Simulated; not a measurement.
Calculated with an electronic-structure code (gas phase, PBE0-D4/def2-TZVP geometries, no zero-point term in ΔE). CBS: MP2 limit from def2 TZ/QZ plus the TZ coupled-cluster correction, frozen cores. Functionals use def2-TZVPP. B3LYP here is the variant with VWN-RPA as its local correlation; programs differ in this. Scalar relativity is left out up to krypton. One conformer a species, not always the lowest.

Reaction (cleavage of the Zn–Si bond): `FC[SiH2][ZnH]` + `BNC` → `B[N](C)[ZnH]` + `FC[SiH3]`

```tsv
level	ΔE (kcal/mol)
B3LYP-D4	2.0
ωB97X-V	1.3
PBE	4.1
HF/def2-QZVPP	1.0
```

(1) What does CCSD(T)/CBS give? (An estimate is asked.)

Largest T1 diagnostic among the species: 0.016.

Answers

(1) The calculation gave: +0.1 kcal/mol. The listed levels differ from it by 1.9, 1.2, 4.0, 0.9 kcal/mol.

In def2-TZVPP, CCSD(T) changes the Hartree–Fock value by −2.5 kcal/mol (the triples alone add −0.5 kcal/mol) and MP2 changes it by −4.3 kcal/mol.

CCSD(T)/CBS has its own doubt, a few kJ/mol, so smaller differences from it don't rank the levels.

Wall-clock times of runs on species here (8 to 10 atoms): PBE0-D4/def2-TZVPP single point (4 runs), 0.85 to 2.5 s each; PBE0-D4/def2-TZVP vibrational analysis (3 runs), 28 to 88 s each. They ran on 2 to 4 threads of AMD EPYC 7B13 or Arm Neoverse V2. The hosts were shared with other jobs. The program was a development build.
